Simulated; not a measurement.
The numbers below are computed, except where a source is named.
Cu V, 25 electrons, occupied as [Ar] 3d7.

Level of theory: scalar-relativistic Kohn-Sham, LDA (Slater exchange, Perdew-Wang correlation), spin-unpolarised, spherical densities, finite nucleus; Fermi nuclear charge, rms radius 3.8823 fm (a radial shooting solver on a logarithmic mesh with Libxc functionals).

Energy parts (eV):
part                       energy
total                  -44830.657
kinetic                 45484.149
electron-nucleus      -106276.983
Hartree                 17668.841
exchange-correlation    -1706.664

Orbitals (lengths in bohr, moments of r in powers of bohr; <r^-3> diverges for s and p1/2; r(max) is where P^2 peaks):
| orbital | occ. | eigenvalue (eV) | <r> | <r^4> | <r^-3> | r(max) |
|---|---|---|---|---|---|---|
| 1s | 2 | -8904.430 | 0.05221 | 0.00003457 | - | 0.03417 |
| 2s | 2 | -1132.858 | 0.2357 | 0.007459 | - | 0.1970 |
| 2p | 6 | -988.7673 | 0.2067 | 0.005548 | 704.6 | 0.1582 |
| 3s | 2 | -183.2239 | 0.7005 | 0.5118 | - | 0.6102 |
| 3p | 6 | -140.5352 | 0.7266 | 0.6572 | 95.15 | 0.6132 |
| 3d | 7 | -71.2568 | 0.8046 | 1.419 | 9.909 | 0.5740 |

The highest occupied level is 3d at -71.257 eV. Summed over all electrons, <r^2> = 10.96 bohr^2, which gives a Langevin (diamagnetic) susceptibility term of -8.68 x 10^-6 cm^3/mol. The electron density at the nucleus is 2.229e+04 e/bohr^3 (large components only). For comparison, the ionisation energy in NIST's Atomic Spectra Database is 80 eV (semi-empirical). In exact Kohn-Sham theory the highest level is minus the ionisation energy, but local and semilocal functionals leave it too shallow, through self-interaction and a potential that decays too fast; potentials with the right tail come closer.

Beside tabulated values, note that spin-unpolarised runs miss the spin-polarisation part of the exchange energy of open shells.

Run time: the calculation behind this took 0.07 s of wall time on one thread (processor not recorded).
